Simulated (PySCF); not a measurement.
ClNa, charge +1, doublet, geometry from GFN2-xTB (such geometries of metal compounds can be far from the true shape) (a state made from the parent by changing its charge; the spin is typed, not shown lowest), with bond 1-2 at 1.6 times its length.

The PySCF input:
```python
from pyscf import gto, scf, dft

mol = gto.Mole()
mol.atom = '''
    Na    0.00000000    0.00000000   -3.41022028
    Cl    0.00000000    0.00000000    1.10983500
'''
mol.basis = '6-31g'
mol.charge = 1
mol.spin = 1
mol.verbose = 4
mol.build()

mf = dft.UKS(mol)
mf.xc = 'pbe0'
mf.kernel()
```

Question: What does this run give for the total energy, nuclear repulsion energy, HOMO energy, <S^2>, number of basis functions?

Answer: 
| Property | Value |
|---|---|
| total energy | -621.936030 Ha |
| nuclear repulsion energy | 21.8927 Eh |
| HOMO energy | -12.63 eV |
| <S^2> | 0.750 |
| number of basis functions | 26 |

These values belong to the state on which the SCF converged, which isn't shown to be the lowest.
